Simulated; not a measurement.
Species: the hassium ion Hs6+. Configuration: [Rn] 5f14 6d2. All-electron calculation, scalar-relativistic Kohn-Sham, PBEsol, spin-polarised, spherical densities, point nucleus; open shells are filled with parallel spins first (spin-orbit coupling, left out, can overturn this in heavy ions). Program: a radial shooting solver on a logarithmic mesh with Libxc functionals.

X-ray form factor f0, the Fourier transform of the density (f0(0) = 102):

| sin(theta)/lambda (1/angstrom) | f0 (electrons) |
|---|---|
| 0.05 | 101.283 |
| 0.1 | 99.218 |
| 0.15 | 96.037 |
| 0.2 | 92.061 |
| 0.25 | 87.623 |
| 0.3 | 83.018 |
| 0.4 | 74.128 |
| 0.5 | 66.335 |
| 0.6 | 59.805 |
| 0.8 | 49.829 |
| 1 | 42.675 |
| 1.25 | 36.156 |
| 1.5 | 31.158 |
| 2 | 23.314 |

Run time: the run behind this took 0.54 s (wall time) on one thread (processor not recorded).
